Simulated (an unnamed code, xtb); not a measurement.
**Two structures of CH5AlSiZn**

Structure I is a singlet given by its coordinates and structure II is a singlet given by its coordinates. Both are isolated molecules in the gas phase, relaxed with PBE0-D3(BJ)/def2-SVP.

I (Å):

```xyz
9

C    -0.6091    1.4994    1.0063
Al   -1.1639   -0.0604   -0.0232
Si    1.0419    1.5639    0.0164
Zn   -0.2179    1.6918   -2.1124
H     0.7471    0.0129   -0.5181
H    -0.3687    1.1404    2.0266
H    -1.1511    2.4507    1.0864
H    -1.2375   -1.5650    0.4775
H    -1.8058    0.3476   -1.4792
```

Close contacts (Å): C1–Al2 1.95, C1–Si3 1.93, Al2–Si3 2.74, Al2–Zn4 2.89, Si3–Zn4 2.48, C1–H6 1.11, C1–H7 1.10, Al2–H5 1.98, Al2–H8 1.59, Al2–H9 1.64, Si3–H5 1.67, Zn4–H9 2.17.

II (Å):

```yaml
atoms:
  - { symbol: C, position_ang: [0.8635, -0.7117, -0.8827] }
  - { symbol: Al, position_ang: [-1.0121, -0.2348, -0.4984] }
  - { symbol: Si, position_ang: [1.7268, 0.3448, 0.4308] }
  - { symbol: Zn, position_ang: [-0.2207, 0.7828, 1.9267] }
  - { symbol: H, position_ang: [1.0628, -1.7855, -0.7579] }
  - { symbol: H, position_ang: [-1.7575, 0.9405, -1.2643] }
  - { symbol: H, position_ang: [1.5113, 1.7220, -0.2192] }
  - { symbol: H, position_ang: [-1.7619, -1.1222, 0.6110] }
  - { symbol: H, position_ang: [1.0922, -0.3664, -1.9045] }
```

Close contacts (Å): C1–Al2 1.97, C1–Si3 1.89, Al2–Zn4 2.75, Si3–Zn4 2.49, C1–H5 1.10, C1–H9 1.10, Al2–H6 1.59, Al2–H8 1.61, Si3–H7 1.54.

Energies in hartree; the thermal terms are from PBE0-D3(BJ)/def2-SVP harmonic frequencies (ideal gas, rigid rotor, one conformer each, 298.15 K, 1 atm) and include the zero-point energy:

|  | I | II |
| --- | --- | --- |
| E, CCSD(T)/def2-SVP | −2349.637934 | −2349.639448 |
| E, MP2/def2-SVP | −2349.591364 | −2349.593399 |
| E, MP2/def2-TZVPP | −2350.606487 | −2350.607909 |
| zero-point energy | 0.047021 | 0.047385 |
| H(298 K) − E | 0.054857 | 0.055736 |
| G(298 K) − E | 0.015526 | 0.015186 |

**Question.** Correct the CCSD(T) difference for the basis set by the MP2 change, then work out ΔE, ΔE₀, ΔH and ΔG for I → II in kJ/mol (1 Eh = 2625.50 kJ/mol) and the equilibrium ratio [II]/[I].

**Answer.** 1. Differences II − I: CCSD(T) −0.001514, MP2 in the small set −0.002035, MP2 in the large set −0.001422 Eh.
2. ΔE = −0.001514 + (−0.001422 − (−0.002035)) = −0.000901 Eh = −2.37 kJ/mol.
3. ΔE₀ = ΔE + ΔZPE = −0.000901 + (+0.000364) Eh = −1.41 kJ/mol.
4. ΔH = ΔE + (+0.000879) Eh = −0.06 kJ/mol.
5. ΔG = ΔE + (−0.000340) Eh = −3.26 kJ/mol, so ΔS = (ΔH − ΔG)/T = +10.7 J/(mol K).
6. kT = 0.9442 mEh, so K = [II]/[I] = exp(−ΔG/kT) = exp(+1.31) ≈ 3.7.

The two are too close for this level to say which is favoured. An error of 4 kJ/mol in ΔG would change K by a factor of 5. Mirror images and further conformers aren't counted.

Other levels gave ΔE = −0.7 (PBE0-D3(BJ)/def2-SVP); −13.4 (HF/def2-SVP); −5.3 (MP2/def2-SVP); −4.0 (CCSD(T)/def2-SVP) kJ/mol. The correlated steps freeze 16 core orbitals; the last core shell of Zn is correlated, in a basis made for valence electrons. Programs: unnamed code.

The unnamed code was a development build.
